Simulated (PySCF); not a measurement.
Geometries of 4 isomers of C2H8GeOSi2, from PBE0-D3(BJ)/def2-SVP geometry optimisation, gas phase (PySCF 2.14.0). One conformer each, no zero-point energy, no frequencies.

Problem. Which isomer lies lowest at this level?
A.
```xyz
14
angstrom
C      1.284    2.256   -0.560
C      1.621    1.151   -0.179
Ge     2.102   -0.584    0.433
O      0.712   -1.235    1.316
Si    -0.909   -1.467    1.018
Si    -2.002    0.465    0.232
H      0.984    3.233   -0.896
H      2.408   -1.486   -0.772
H      3.254   -0.500    1.437
H     -1.541   -1.901    2.300
H     -1.103   -2.563    0.012
H     -1.640    0.776   -1.184
H     -1.701    1.652    1.090
H     -3.476    0.201    0.290
```
B.
```xyz
14
angstrom
O      1.914    1.418    0.814
C      1.986    0.218    0.945
Si     0.801   -0.939   -0.041
C      0.126    0.095   -1.480
Si    -1.289    0.995   -0.565
Ge    -1.295   -0.726    1.116
H      2.713   -0.222    1.684
H      1.472   -2.244   -0.340
H     -0.312   -0.564   -2.249
H      0.870    0.749   -1.961
H     -0.881    2.328   -0.039
H     -2.533    1.146   -1.383
H     -2.298   -1.867    0.860
H     -1.274   -0.386    2.615
```
C.
```xyz
14
angstrom
Si    -2.910    0.013    1.223
C     -1.570    0.446    0.045
C     -0.660    0.725   -0.727
Si     0.768    1.110   -1.829
O      2.149    0.491   -1.169
Ge     2.569   -0.186    0.429
H     -3.363   -1.385    0.967
H     -2.388    0.119    2.616
H     -4.055    0.951    1.043
H      0.860    2.591   -1.964
H      0.524    0.493   -3.161
H      4.092   -0.368    0.395
H      1.842   -1.531    0.596
H      2.142    0.814    1.518
```
D.
```xyz
14
angstrom
Si    -2.953    0.275    0.288
O     -2.226    0.702   -1.143
Si    -0.820    1.243   -1.822
C      0.598    0.813   -0.737
C      1.529    0.506   -0.003
Ge     2.962    0.021    1.153
H     -2.053   -0.609    1.088
H     -4.213   -0.452   -0.034
H     -3.276    1.496    1.087
H     -0.867    2.723   -1.983
H     -0.639    0.587   -3.144
H      2.388   -0.227    2.555
H      3.621   -1.255    0.611
H      3.977    1.172    1.187
```

Solution. D. That is `[SiH3]O[SiH2]C#[C][GeH3]`, 6.5 kcal/mol below the next.

```tsv
SMILES	atoms numbered as above	E (Eh)	relative (kcal/mol)	relative (kJ/mol)	dipole (D)
[SiH3]O[SiH2]C#[C][GeH3]	[SiH3:1][O:2][SiH2:3][C:4]#[C:5][GeH3:6]	-2811.00380	0.0	0.0	1.23
O=C[Si@@H]1C[SiH2][GeH2]1	[O:1]=[CH:2][Si@@H:3]1[CH2:4][SiH2:5][GeH2:6]1	-2810.99348	6.5	27.1	1.90
[SiH3]C#C[SiH2][O][GeH3]	[SiH3:1][C:2]#[C:3][SiH2:4][O:5][GeH3:6]	-2810.98961	8.9	37.3	1.41
C#[C][GeH2][O][SiH2][SiH3]	[CH:1]#[C:2][GeH2:3][O:4][SiH2:5][SiH3:6]	-2810.97086	20.7	86.5	1.47
```

As drawn, the lowest has an Si–C bond, which the highest lacks; the highest has an Si–Si bond, which the lowest lacks.

Run times: 4 timed runs behind this (PBE0-D3(BJ)/def2-SVP geometry optimisation; inputs of 14 atoms) took 87 s to 3.1 min of wall time each, on one thread of Arm Neoverse V2 (where recorded). Some hosts were shared with other jobs.
